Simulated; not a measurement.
Results of a calculation; reference values are marked as such.
The protactinium ion Pa86+, configuration [He] 2s2 2p1 (the NIST ground configuration). Level of theory: scalar-relativistic Kohn-Sham, r2SCAN, spin-polarised, spherical densities, finite nucleus; open shells are filled with parallel spins first (spin-orbit coupling, left out, can overturn this in heavy ions); meta-GGA in the generalised Kohn-Sham scheme; Fermi nuclear charge, rms radius 5.6995 fm (a radial shooting solver on a logarithmic mesh with Libxc functionals).

Unscreened Slater integrals over Kohn-Sham orbitals (hartree). They are taken over the spin-up orbitals.

\begin{tabular}{lr}
integral & value \\ \hline
F0(2p,2p) & 17.577 \\
F2(2p,2p) & 8.2976 \\
F0(2p,2s) & 16.626 \\
G1(2p,2s) & 9.6081 \\
F0(2p,1s) & 23.990 \\
G1(2p,1s) & 4.6693 \\
F0(2s,2s) & 16.064 \\
F0(2s,1s) & 22.972 \\
G0(2s,1s) & 2.5295 \\
F0(1s,1s) & 69.377 \\
\end{tabular}

Derived for the open shells (J is the average intra-shell exchange parameter used in DFT+U). 2p: J = F2/5 = 1.660 hartree.

Timing: the run behind this took 0.06 s (wall time) on one thread (processor not recorded).
